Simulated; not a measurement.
Results of a calculation; reference values are marked as such.
Species: neutral hassium. Configuration: [Rn] 5f14 6d6 7s1.5 7p0.5 (fractional occupations, a model configuration). Level of theory: Dirac Kohn-Sham, PBE, spin-unpolarised, spherical densities, finite nucleus; open shells fill j = l - 1/2 first; Fermi nuclear charge, rms radius 5.97 fm (estimated from 0.836 A^(1/3) + 0.57 fm) (a radial shooting solver on a logarithmic mesh with Libxc functionals).

Radial electron density D(r) = 4 pi r^2 rho(r):

```
   r/bohr * D(r) (the largest magnitude, 217, reaches the edge; | marks zero)
0.0004656 |     *
0.0005508 |       *
0.0006515 |        *
0.0007707 |          *
0.0009117 |            *
 0.001078 |               *
 0.001276 |                  *
 0.001509 |                     *
 0.001785 |                         *
 0.002112 |                             *
 0.002498 |                                 *
 0.002955 |                                     *
 0.003496 |                                        *
 0.004135 |                                            *
 0.004892 |                                              *
 0.005787 |                                               *
 0.006845 |                                               *
 0.008097 |                                             *
 0.009579 |                                           *
  0.01133 |                                         *
   0.0134 |                                        *
  0.01586 |                                        *
  0.01876 |                                          *
  0.02219 |                                               *
  0.02625 |                                                   *
  0.03105 |                                                      *
  0.03673 |                                                     *
  0.04345 |                                                  *
  0.05139 |                                             *
   0.0608 |                                             *
  0.07192 |                                                *
  0.08508 |                                                     *
   0.1006 |                                                      *
    0.119 |                                                *
   0.1408 |                                        *
   0.1666 |                                     *
   0.1971 |                                        *
   0.2331 |                                          *
   0.2758 |                                   *
   0.3262 |                         *
   0.3859 |                 *
   0.4565 |                *
     0.54 |                *
   0.6388 |              *
   0.7556 |           *
   0.8939 |       *
    1.057 |     *
    1.251 |   *
     1.48 |  *
     1.75 | *
     2.07 |*
    2.449 |*
    2.897 |*
    3.427 *
    4.054 *
    4.796 *
    5.673 *
    6.711 *
    7.939 *
    9.391 *
    11.11 *
```

D(r) has 5 maxima, at r = 0.00617, 0.0328, 0.0944, 0.224, 0.515 bohr, and minima at 0.0143, 0.0575, 0.163, 0.446 bohr, inside which lie 2.21, 10.61, 30.30, 63.58 electrons.

Run time: the calculation behind this took 0.29 s of wall time on one thread (processor not recorded).
